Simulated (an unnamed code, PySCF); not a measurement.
Energy difference R1 → P1, each structure at its B3LYP-D3(BJ)/def2-TZVP stationary point, reached from a drawn start; harmonic modes at that level show minima.
R1, BH7O2Sn (SMILES B[O][SnH3].O) (charge 0, multiplicity 1, Z-matrix in Å and degrees):
```
O
B 1 1.3405
H 2 1.1999 1 118.11
H 2 1.2033 3 120.69 1 -179.88
Sn 1 2.0288 2 127.21 3 179.96
H 5 1.6972 1 106.06 2 -117.57
H 5 1.7004 6 116.15 1 116.98
H 5 1.7129 6 112.82 7 131.32
H 1 1.9526 2 139.44 3 3.99
O 9 0.9714 1 136.35 2 176.10
H 10 0.9622 9 106.01 1 121.78
```
P1, BH7O2Sn (SMILES BO.[OH][SnH3]) (charge 0, multiplicity 1):
```json
[
 {"atom": "Sn", "x (Å)": "-1.1015", "y (Å)": "0.8667", "z (Å)": "1.2709"},
 {"atom": "H", "x (Å)": "-2.2483", "y (Å)": "-0.1191", "z (Å)": "0.4993"},
 {"atom": "H", "x (Å)": "-0.7007", "y (Å)": "2.2856", "z (Å)": "0.4120"},
 {"atom": "H", "x (Å)": "-1.4650", "y (Å)": "1.1918", "z (Å)": "2.9112"},
 {"atom": "O", "x (Å)": "0.5316", "y (Å)": "-0.2996", "z (Å)": "1.2990"},
 {"atom": "H", "x (Å)": "1.2099", "y (Å)": "-0.0172", "z (Å)": "1.9202"},
 {"atom": "B", "x (Å)": "0.6404", "y (Å)": "-0.7101", "z (Å)": "-2.0565"},
 {"atom": "H", "x (Å)": "0.8527", "y (Å)": "-1.0122", "z (Å)": "-3.1935"},
 {"atom": "H", "x (Å)": "-0.2033", "y (Å)": "0.1060", "z (Å)": "-1.7820"},
 {"atom": "O", "x (Å)": "1.3599", "y (Å)": "-1.2976", "z (Å)": "-1.0930"},
 {"atom": "H", "x (Å)": "1.1240", "y (Å)": "-0.9943", "z (Å)": "-0.1879"}
]
```

P less R. No zero-point or thermal terms; no spin–orbit coupling. One arrangement of each flexible species, with no search for the lowest. No counterpoise correction.

Frozen-core correlation throughout. In cc and def2 sets filled d and f shells under p-block atoms count as core.

Programs: unnamed code (Gaussian orbitals); PySCF for the D3/D4 terms. All values are computed, each at the level named. Elements past Kr take the def2 small-core potentials, without spin–orbit coupling.

| level | reaction energy (meV) |
|---|---|
| BLYP/def2-TZVPPD | -56.9 |
| B97M-V/def2-TZVPPD | 4.2 |
| PBE0-D3(BJ)/def2-TZVPPD | -34.1 |
| CAM-B3LYP-D3(BJ)/def2-TZVPPD | -33.5 |
| CAM-B3LYP-D4/def2-TZVPPD | -32.0 |
| wB97M-V/def2-TZVPPD | -1.8 |
| CCSD/def2-TZVPPD | 12.6 |
| CCSD(T)/def2-SVPD | 19.0 |
| CCSD(T)/def2-TZVPPD | ? |

### Question
Complete the blanks.

### Answer

- CCSD(T)/def2-TZVPPD, reaction energy (meV): 10.7

The unnamed code is a first-principles code.
